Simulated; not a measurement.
The berkelium ion Bk+, configuration [Hg] 5f9 6p5 7s2 (not the ground configuration). Method: non-relativistic Kohn-Sham, RPBE, spin-polarised, spherical densities, point nucleus; open shells are filled with parallel spins first (spin-orbit coupling, left out, can overturn this in heavy ions); relativity is left out, which matters for an element this heavy; computed with a radial shooting solver on a logarithmic mesh with Libxc functionals.

Local quantities along the radius. ELF = 1/(1 + alpha^2) is the electron localisation function; alpha = (tau - tau_W)/tau_unif compares the Pauli kinetic energy density with that of the uniform gas (summed over spins); 4 pi r^2 rho is in e/bohr; s = |grad rho|/(2 (3 pi^2)^(1/3) rho^(4/3)) is the reduced gradient.

| r (bohr) | ELF | alpha | 4 pi r^2 rho | s |
|---|---|---|---|---|
| 0.00115 | 0.999 | 0.02745 | 8.771 | 0.3878 |
| 0.001349 | 0.999 | 0.02892 | 11.62 | 0.3927 |
| 0.001583 | 0.999 | 0.03075 | 15.29 | 0.3986 |
| 0.001873 | 0.999 | 0.03317 | 20.23 | 0.4059 |
| 0.002198 | 0.999 | 0.03612 | 26.16 | 0.4143 |
| 0.002579 | 0.998 | 0.03992 | 33.47 | 0.4243 |
| 0.003027 | 0.998 | 0.04490 | 42.27 | 0.4361 |
| 0.003552 | 0.997 | 0.05155 | 52.59 | 0.4503 |
| 0.004168 | 0.996 | 0.06062 | 64.32 | 0.4673 |
| 0.004891 | 0.995 | 0.07331 | 77.09 | 0.4875 |
| 0.00574 | 0.992 | 0.09153 | 90.27 | 0.5116 |
| 0.006736 | 0.986 | 0.1186 | 102.9 | 0.5399 |
| 0.007905 | 0.975 | 0.1599 | 113.8 | 0.5725 |
| 0.009276 | 0.952 | 0.2250 | 121.8 | 0.6085 |
| 0.01089 | 0.902 | 0.3298 | 125.8 | 0.6445 |
| 0.01277 | 0.801 | 0.4979 | 125.7 | 0.6726 |
| 0.01499 | 0.638 | 0.7527 | 122.5 | 0.6772 |
| 0.01759 | 0.462 | 1.079 | 118.7 | 0.6355 |
| 0.02065 | 0.353 | 1.353 | 117.6 | 0.5346 |
| 0.02442 | 0.345 | 1.379 | 123.4 | 0.3949 |
| 0.02866 | 0.432 | 1.147 | 136.7 | 0.2947 |
| 0.03363 | 0.570 | 0.8690 | 155.2 | 0.2643 |
| 0.03947 | 0.676 | 0.6920 | 172.8 | 0.2923 |
| 0.04632 | 0.704 | 0.6483 | 182.0 | 0.3499 |
| 0.05435 | 0.642 | 0.7465 | 178.8 | 0.4065 |
| 0.06378 | 0.506 | 0.9873 | 167.1 | 0.4218 |
| 0.07485 | 0.397 | 1.232 | 157.7 | 0.3585 |
| 0.08784 | 0.416 | 1.186 | 160.2 | 0.2570 |
| 0.1031 | 0.546 | 0.9117 | 172.3 | 0.2220 |
| 0.121 | 0.657 | 0.7225 | 179.3 | 0.2757 |
| 0.142 | 0.641 | 0.7484 | 167.4 | 0.3680 |
| 0.1666 | 0.475 | 1.051 | 141.2 | 0.4159 |
| 0.1955 | 0.340 | 1.395 | 122.5 | 0.3155 |
| 0.2294 | 0.431 | 1.149 | 125.1 | 0.1785 |
| 0.2692 | 0.637 | 0.7543 | 135.5 | 0.2007 |
| 0.3185 | 0.723 | 0.6193 | 126.8 | 0.3413 |
| 0.3737 | 0.621 | 0.7818 | 94.58 | 0.5126 |
| 0.4386 | 0.343 | 1.385 | 61.05 | 0.5837 |
| 0.5146 | 0.262 | 1.679 | 45.98 | 0.3521 |
| 0.6039 | 0.513 | 0.9744 | 46.11 | 0.2099 |
| 0.7087 | 0.693 | 0.6659 | 45.68 | 0.3059 |
| 0.8317 | 0.649 | 0.7357 | 37.54 | 0.4553 |
| 0.976 | 0.487 | 1.026 | 26.38 | 0.5660 |
| 1.145 | 0.372 | 1.298 | 18.00 | 0.5773 |
| 1.344 | 0.406 | 1.208 | 13.10 | 0.5537 |
| 1.577 | 0.510 | 0.9794 | 9.623 | 0.6300 |
| 1.851 | 0.529 | 0.9439 | 6.379 | 0.8320 |
| 2.172 | 0.374 | 1.295 | 3.636 | 1.117 |
| 2.549 | 0.154 | 2.348 | 1.907 | 1.309 |
| 2.991 | 0.095 | 3.083 | 1.134 | 1.106 |
| 3.51 | 0.256 | 1.703 | 0.8606 | 0.8613 |
| 4.153 | 0.777 | 0.5359 | 0.6634 | 1.086 |
| 4.873 | 0.970 | 0.1758 | 0.4221 | 1.670 |
| 5.719 | 0.996 | 0.06409 | 0.2068 | 2.573 |
| 6.711 | 0.999 | 0.02439 | 0.07833 | 4.190 |
| 7.875 | 1.000 | 0.01029 | 0.02118 | 7.788 |
| 9.242 | 1.000 | 0.005180 | 0.003815 | 16.10 |
| 10.85 | 1.000 | 0.003181 | 0.0004418 | 37.76 |

On this mesh the ELF has minima near r = 0.024, 0.075, 0.20, 0.51, 1.1, 3.0 bohr, which separate the shells, and maxima near 0.046 (0.70), 0.12 (0.66), 0.32 (0.72), 0.71 (0.69), 1.9 (0.53).

Timing: the run behind this took 0.41 s of wall time on one thread (processor not recorded).
